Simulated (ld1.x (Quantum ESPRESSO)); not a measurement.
Logarithmic derivatives: Ge (Z = 32), PAW

```json
{
 "Element": "germanium",
 "Generator": "ld1.x (Quantum ESPRESSO) 7.5",
 "Type": "PAW",
 "Functional": "PW91",
 "Relativity": "scalar-relativistic",
 "Frozen core": "[Ar]",
 "Valence charge": "14",
 "Reference configuration": "3d10 4s2 4p2",
 "Partial waves": "4s (bound): rcut 1.75, rcutus 2.05 bohr; 4s channel at -0.45 Ry: rcut 1.75, rcutus 2.05 bohr; 4p (bound): rcut 1.30, rcutus 1.65 bohr; 4p channel at 1.2 Ry: rcut 1.30, rcutus 1.65 bohr; 3d (bound): rcut 0.85, rcutus 0.90 bohr; 3d channel at -1.35 Ry: rcut 0.85, rcutus 0.90 bohr",
 "Local potential": "all-electron potential smoothed inside 1.70 bohr (lloc = -2)",
 "Core correction": "a·sin(br)/r model core, default radius (core density twice the valence density)",
 "Augmentation charge": "PSQ, inside the norm-conserving radii"
}
```

The phase is arctan(r·u′/u) with u = r·R(r), unwrapped; energies in Ry, scanned from -4 to 5 Ry. A pole is an energy at which the radial function vanishes at the test radius. The pseudo phase is shifted by a multiple of π to meet the all-electron one at the reference energy, and phase errors are pseudo minus all-electron; the curves can meet again beyond the range given. Levels narrower than the energy grid can be missing from the lists of poles.

For each channel, where are the poles, and over which energies does the pseudopotential scatter like the atom?

```json
{"channel": "s", "radius (bohr)": "2.26", "reference energy (Ry)": "-0.87", "poles, all-electron": "0.88", "poles, pseudo": "0.87", "unbroken range about the reference energy with phases within 0.05 rad": "below 4.1", "phase error 1 Ry above the reference energy (rad)": "-0.000"}
{"channel": "p", "radius (bohr)": "2.26", "reference energy (Ry)": "-0.29", "poles, all-electron": "2.21", "poles, pseudo": "2.21", "unbroken range about the reference energy with phases within 0.05 rad": "the whole range", "phase error 1 Ry above the reference energy (rad)": "+0.000"}
{"channel": "d", "radius (bohr)": "2.26", "reference energy (Ry)": "-2.16", "poles, all-electron": "-2.11, 4.57", "poles, pseudo": "-2.11, 4.62", "unbroken range about the reference energy with phases within 0.05 rad": "the whole range", "phase error 1 Ry above the reference energy (rad)": "-0.000"}
```

Phases in the d channel:

```json
{"E (Ry)": "-4.00", "all-electron": "1.349", "pseudo": "1.349"}
{"E (Ry)": "-3.52", "all-electron": "1.332", "pseudo": "1.332"}
{"E (Ry)": "-3.04", "all-electron": "1.307", "pseudo": "1.307"}
{"E (Ry)": "-2.56", "all-electron": "1.251", "pseudo": "1.251"}
{"E (Ry)": "-2.08", "all-electron": "-1.641", "pseudo": "-1.641"}
{"E (Ry)": "-1.60", "all-electron": "-1.830", "pseudo": "-1.830"}
{"E (Ry)": "-1.12", "all-electron": "-1.884", "pseudo": "-1.884"}
{"E (Ry)": "-0.64", "all-electron": "-1.942", "pseudo": "-1.942"}
{"E (Ry)": "-0.16", "all-electron": "-2.022", "pseudo": "-2.022"}
{"E (Ry)": "0.32", "all-electron": "-2.152", "pseudo": "-2.152"}
{"E (Ry)": "0.80", "all-electron": "-2.402", "pseudo": "-2.401"}
{"E (Ry)": "1.28", "all-electron": "-2.948", "pseudo": "-2.945"}
{"E (Ry)": "1.76", "all-electron": "-3.740", "pseudo": "-3.735"}
{"E (Ry)": "2.24", "all-electron": "-4.210", "pseudo": "-4.206"}
{"E (Ry)": "2.72", "all-electron": "-4.428", "pseudo": "-4.425"}
{"E (Ry)": "3.20", "all-electron": "-4.546", "pseudo": "-4.543"}
{"E (Ry)": "3.68", "all-electron": "-4.621", "pseudo": "-4.618"}
{"E (Ry)": "4.16", "all-electron": "-4.675", "pseudo": "-4.672"}
{"E (Ry)": "4.64", "all-electron": "-4.719", "pseudo": "-4.714"}
```

Cost: the run behind this took 1.5 s (wall time) on one thread (processor not recorded).
